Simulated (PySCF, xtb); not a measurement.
C4H6BNO, SMILES CC1=CB(O)C=N1. Other conformers were not sampled.

Harmonic wavenumbers (cm⁻¹) from GFN2-xTB in xtb 6.7.1 at its own minimum, in rising order: 92, 117, 215, 255, 366, 460, 515, 574, 635, 667, 809, 821, 835, 875, 912, 1005, 1014, 1076, 1116, 1208, 1253, 1384, 1408, 1451, 1464, 1623, 1661, 3005, 3021, 3045, 3074, 3106, 3581.

Task: What does PBE0-D3(BJ)/def2-SVP (PySCF 2.14.0) give at its own minimum? (The exact figures need the calculation; the answer reports its results.)

Result: 106, 184, 241, 281, 402, 528, 532, 633, 635, 670, 809, 840, 865, 897, 954, 996, 1048, 1116, 1163, 1293, 1305, 1389, 1431, 1435, 1505, 1677, 1707, 3051, 3128, 3156, 3186, 3238, 3895. Paired by order, the mean absolute difference is 52 cm⁻¹ and the zero-point energies are 61.0 and 63.3 kcal/mol.
